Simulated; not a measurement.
`[CH3][Hf]([F])([F])[Br]`, charge 0, multiplicity 1.

Problem. Give a relaxed structure at PBE0-D4/def2-TZVP (the Gaussian-basis code of the program). (Best estimate.)

Solution. Computed: 
Cartesian coordinates in Å:
```
C -0.882 -0.751 0.128
Hf 0.849 0.566 -0.131
F 2.083 0.037 1.203
F 1.507 0.190 -1.865
Br 0.029 2.918 0.139
H -1.329 -0.622 1.121
H -0.602 -1.805 0.023
H -1.655 -0.534 -0.617
```
Point group Cs.

Wall times of runs on this molecule (8 atoms): PBE0-D4/def2-TZVP relaxation, 43 s; PBE0-D4/def2-TZVP vibrational analysis, 2 min. They ran on 4 threads of AMD EPYC 7B13. The hosts were shared with other jobs. The program was a development build.
